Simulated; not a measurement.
Neutral livermorium, 116 electrons, occupied as [Rn] 5f14 6d10 7s2 7p4 (a chosen configuration; the ground configuration is not known).

Method: scalar-relativistic Kohn-Sham, RPBE, spin-polarised, spherical densities, finite nucleus; open shells are filled with parallel spins first (spin-orbit coupling, left out, can overturn this in heavy ions); Fermi nuclear charge, rms radius 6.12 fm (estimated from 0.836 A^(1/3) + 0.57 fm); computed with a radial shooting solver on a logarithmic mesh with Libxc functionals.

Energy parts (eV):
| part | energy |
|---|---|
| total | -1405378.71 |
| kinetic | 1924432.12 |
| electron-nucleus | -3802615.13 |
| Hartree | 492737.63 |
| exchange-correlation | -19933.33 |

Orbitals (lengths in bohr, moments of r in powers of bohr; r(max) is where P^2 peaks):
\begin{tabular}{lrrr}
orbital & occ. & eigenvalue (eV) & r(max) \\ \hline
1s up & 1 & -212002.6 & 0.004747 \\
1s down & 1 & -212002.6 & 0.004747 \\
2s up & 1 & -43965.59 & 0.03186 \\
2s down & 1 & -43965.58 & 0.03186 \\
2p up & 3 & -32114.71 & 0.03033 \\
2p down & 3 & -32114.70 & 0.03033 \\
3s up & 1 & -11895.45 & 0.09303 \\
3s down & 1 & -11895.44 & 0.09303 \\
3p up & 3 & -8750.631 & 0.1030 \\
3p down & 3 & -8750.621 & 0.1030 \\
3d up & 5 & -6985.443 & 0.08572 \\
3d down & 5 & -6985.434 & 0.08572 \\
4s up & 1 & -3467.997 & 0.2066 \\
4s down & 1 & -3467.984 & 0.2066 \\
4p up & 3 & -2452.348 & 0.2347 \\
4p down & 3 & -2452.334 & 0.2347 \\
4d up & 5 & -1781.956 & 0.2379 \\
4d down & 5 & -1781.942 & 0.2379 \\
4f up & 7 & -1178.795 & 0.1998 \\
4f down & 7 & -1178.781 & 0.1998 \\
5s up & 1 & -938.6729 & 0.4100 \\
5s down & 1 & -938.6467 & 0.4100 \\
5p up & 3 & -597.6472 & 0.4750 \\
5p down & 3 & -597.6241 & 0.4750 \\
5d up & 5 & -349.9363 & 0.5212 \\
5d down & 5 & -349.9069 & 0.5212 \\
6s up & 1 & -190.8571 & 0.7998 \\
6s down & 1 & -190.7892 & 0.7997 \\
5f up & 7 & -125.7736 & 0.5658 \\
5f down & 7 & -125.7330 & 0.5658 \\
6p up & 3 & -94.2856 & 0.9737 \\
6p down & 3 & -94.2392 & 0.9739 \\
6d up & 5 & -26.3966 & 1.215 \\
6d down & 5 & -26.1848 & 1.214 \\
7s up & 1 & -21.7137 & 1.743 \\
7s down & 1 & -20.9474 & 1.730 \\
7p up & 3 & -5.6201 & 2.506 \\
7p down & 1 & -4.4181 & 2.487 \\
\end{tabular}

The highest occupied level is 7p down at -4.418 eV. The electron density at the nucleus is 5.923e+07 e/bohr^3 (large components only). The spin density at the nucleus is -146.7 e/bohr^3 (1s -4.4, 2s 2.1, 3s 1.2, 4s 0.3, 5s 1.3, 6s 2.7, 7s -149.9). Summed over all electrons, <r^2> = 96.94 bohr^2, which gives a Langevin (diamagnetic) susceptibility term of -76.8 x 10^-6 cm^3/mol. Spin moment in Bohr magnetons: 2.

Cost: the calculation behind this took 0.53 s (wall time) on one thread (processor not recorded).
